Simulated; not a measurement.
Problem. Name a neutral molecule of B, C, N and H with HOMO–LUMO gap (ωB97M-V/def2-TZVPP) between 11.60 and 11.90 eV and LUMO energy (ωB97M-V/def2-TZVPP) between 1.60 and 1.90 eV (PBE0-D4/def2-TZVP geometry).

Solution. `BN=CC` (11.76 eV, 1.73 eV); `CBNBN` (11.79 eV, 1.85 eV); `BN(C)CN` (11.62 eV, 1.78 eV). Other molecules can fit too; these were computed, each in one conformer that needn't be the lowest.

Wall-clock times of runs on species here: PBE0-D4/def2-TZVP vibrational analysis (2 runs), 87 s to 1.7 min each. They ran on 2 to 4 threads of Arm Neoverse V2 (where recorded). Some shared hosts; development build.
